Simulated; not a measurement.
FeC₅O₅⁺, that is Fe(CO)5 with one electron fewer. Charge 1, multiplicity 2. Geometry r2SCAN-D4/def2-SVP; atoms count from 1.

```xyz
11

Fe    0.079    0.120    0.193
C     1.200    1.274   -0.728
O     1.882    1.973   -1.302
C    -0.903   -0.828    1.446
O    -1.509   -1.415    2.203
C    -0.537   -0.807   -1.299
O    -0.913   -1.371   -2.209
C    -1.228    1.434    0.198
O    -2.032    2.233    0.193
C     1.536   -0.971    0.548
O     2.424   -1.643    0.757
```

**Question.** Estimate the Mulliken populations from the PBE0/def2-TZVP orbitals of the program.

**Answer.** 
| atom | charge (e) | spin (α − β) | d electrons |
| --- | --- | --- | --- |
| Fe1 | 0.19 | 0.93 | 6.82 |
| C2 | 0.11 | -0.01 | – |
| O3 | 0.06 | 0.02 | – |
| C4 | 0.11 | -0.01 | – |
| O5 | 0.06 | 0.02 | – |
| C6 | 0.08 | 0.03 | – |
| O7 | 0.06 | -0.02 | – |
| C8 | 0.11 | -0.01 | – |
| O9 | 0.06 | 0.02 | – |
| C10 | 0.11 | -0.01 | – |
| O11 | 0.06 | 0.02 | – |
Mulliken values depend strongly on the basis.

**Question.** Where does the spin sit?

**Answer.** Summed by element: Fe 0.93, C 0.00, O 0.07, of 1 unpaired in all. Largest on single atoms: Fe1 0.93, C6 0.03, O9 0.02.

**Question.** And the Mayer bond orders between heavy atoms (over 0.3)?

**Answer.** Fe1–C2 0.82 (1.85 Å); Fe1–C4 0.82 (1.85 Å); Fe1–C6 0.81 (1.86 Å); Fe1–C8 0.83 (1.85 Å); Fe1–C10 0.83 (1.85 Å); C2–O3 2.46 (1.13 Å); C4–O5 2.46 (1.13 Å); C6–O7 2.45 (1.13 Å); C8–O9 2.46 (1.13 Å); C10–O11 2.46 (1.13 Å).
